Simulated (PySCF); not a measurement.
A ladder of Hamiltonians for Pa(79+) (protactinium, charge +79)

Occupied: 1s1/2, 2s1/2, 2p1/2, 2p3/2, 3s1/2. Hartree-Fock calculated with PySCF 2.14 in an uncontracted even-tempered set (16 s from 14 bohr⁻², ratio 2.7; 14 p from 17 bohr⁻², ratio 2.7), Gaussian nucleus throughout. NR is non-relativistic, sf-X2C the spin-free one-electron X2C Hamiltonian, X2C adds the bare one-electron spin-orbit term, X2C-SNSO screens it by Boettger's factors, DC is four-component Dirac-Coulomb, and the Gaunt and Breit terms are added at first order (total energies over the DC spinors, levels after relaxing the spinors in that mean field). QED terms are absent. Levels marked empty are virtual spinors of this ion; the basis has s and p functions only, so 3d, which can lie below the n = 4 levels, is absent.

```tsv
Hamiltonian	E (hartree)
NR	-16539.1966
sf-X2C	-18499.4185
X2C	-18563.1485
X2C-SNSO	-18560.0018
DC	-18572.8613
DC+Gaunt	-18543.1933
DC+Breit	-18545.7221
```

```
   level (eV)         NR     sf-X2C        X2C   X2C-SNSO         DC   DC+Gaunt   DC+Breit
        1s1/2  -106378.3  -121153.8  -121096.8  -121099.6  -121287.6  -120806.5  -120837.7
        2s1/2   -24340.1   -28685.3   -28671.0   -28671.7   -28702.6   -28645.6   -28650.2
        2p1/2   -23844.9   -25221.7   -28053.2   -27971.5   -27999.4   -27901.8   -27910.4
        2p3/2   -23844.9   -25221.7   -24224.7   -24244.9   -24263.9   -24204.3   -24213.2
        3s1/2   -10286.9   -11667.3   -11664.7   -11664.8   -11672.4   -11656.9   -11658.9
3p1/2 (empty)    -9994.6   -10553.7   -11314.7   -11293.2   -11300.6   -11275.5   -11278.6
3p3/2 (empty)    -9994.6   -10553.7   -10278.7   -10284.3   -10288.5   -10273.0   -10276.1
4s1/2 (empty)    -5581.7    -6133.2    -6132.3    -6132.3    -6135.1    -6129.4    -6130.2
```

Task: How large are the two-electron picture-change error of X2C and the Breit correction in the total energy?

Result: X2C-1e lies 9.7127 hartree above Dirac-Coulomb; Gaunt adds 29.6680 and the full Breit term 27.1392 hartree.

| interval (eV) | X2C | X2C-SNSO | DC | DC+Gaunt | DC+Breit |
| --- | --- | --- | --- | --- | --- |
| 2p3/2 − 2p1/2 | 3829 | 3727 | 3735 | 3697 | 3697 |
| 3p3/2 − 3p1/2 | 1036 | 1009 | 1012 | 1003 | 1002 |

Weight of the small component: 1s1/2 0.124, 2s1/2 0.0299, 2p1/2 0.0298, 2p3/2 0.0256, 3s1/2 0.0118, 3p1/2 0.0116, 3p3/2 0.0105, 4s1/2 0.00570.

Koopmans' value for the highest occupied level at DC+Breit: 11658.9 eV, against an ionisation energy of 11660 ± 140 eV (theoretical estimate listed by NIST; NIST Atomic Spectra Database, ionization energies); the former lacks relaxation, correlation, QED and recoil.

The whole ladder took 130 s of wall time on 1 thread of Neoverse-N1 (shared host), launched as `OMP_NUM_THREADS=1 python relrun2.py TASK.json OUT` (a driver that calls PySCF for each Hamiltonian).
